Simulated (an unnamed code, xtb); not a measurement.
Stretching the Cd1–H2 bond in CdH3N (SMILES [NH2][CdH]) (multiplicity 1 held, fragments rigid). Energies count from the point at 1.656 Å.
Geometry at that point (charge 0, multiplicity 1):
```xyz
5

Cd    -0.1932    -0.0408    -0.2275
H     -1.2093    -0.2364    -1.5204
N      1.1617     0.2684     1.2504
H      1.4991    -0.5755     1.6986
H      0.8497     0.8903     1.9872
```

```tsv
level	energy at R = 5.299 Å (kcal/mol)	cost
GFN2-xTB	83.29	-
R-HF/def2-SVP	138.72	-
U-HF/def2-SVP	53.24	-
R-MP2/def2-SVP	106.40	-
U-MP2/def2-SVP	69.15	-
R-SCS-MP2/def2-SVP	98.20	-
U-SCS-MP2/def2-SVP	70.98	-
R-CCSD/def2-SVP	82.17	-
U-CCSD/def2-SVP	71.05	-
R-CCSD(T)/def2-SVP	59.49	-
U-CCSD(T)/def2-SVP	71.37	-
CASSCF(2,2)/def2-SVP	64.02	-
SC-NEVPT2 on CASSCF(2,2)/def2-SVP	68.93	×1
FIC-NEVPT4(SD) on CASSCF(2,2)/def2-SVP	71.60	×1
FIC-MRCISD on CASSCF(2,2)/def2-SVP	71.18	-
FIC-MRCISD+Q on CASSCF(2,2)/def2-SVP	72.34	×1
```

The rows run from 53.24 (U-HF/def2-SVP) to 138.72 kcal/mol (R-HF/def2-SVP). In def2-SVP the value moves R-HF 138.72, R-MP2 106.40, R-CCSD 82.17, R-CCSD(T) 59.49, a shift of -79.23 from R-HF to R-CCSD(T). At this length restricted coupled cluster fails: R-CCSD ends too high and R-CCSD(T) falls too low (against 71.37 from U-CCSD(T) and 72.34 from FIC-MRCISD+Q), a breakdown of the method on a closed-shell reference and not the bond's true energy.

Restricted levels (R-, RO-) in cc, def2 and unpolarised 6-31G sets keep to the state of the molecule at rest. Unrestricted levels (U-) break spin symmetry where that is lower. Active spaces are followed from a long bond inwards. Curves can end on different states.

Frozen-core correlation.

Doubts at one or more of the structures used: a restricted determinant that unrestricted orbitals would lower (R-HF/def2-SVP, R-MP2/def2-SVP, R-SCS-MP2/def2-SVP, R-CCSD/def2-SVP, R-CCSD(T)/def2-SVP); a spin-contaminated determinant (U-HF/def2-SVP, U-MP2/def2-SVP, U-SCS-MP2/def2-SVP, U-CCSD/def2-SVP, U-CCSD(T)/def2-SVP); other coupled-cluster roots lie near (R-CCSD/def2-SVP, R-CCSD(T)/def2-SVP); T1 above 0.05 (R-CCSD/def2-SVP, R-CCSD(T)/def2-SVP).

Programs: the unnamed code with Gaussian orbitals; xtb for the GFN methods.  In def2 rows elements past Kr take small-core potentials, without spin–orbit coupling. The GFN methods have no spin term and hold the electronic entropy of 300 K.

Costs are rough ratios of core time to FIC-NEVPT4(SD) on CASSCF(2,2)/def2-SVP (about 2.3 s over the structures, on one shared machine); a dash marks a level with no comparable run of its own.
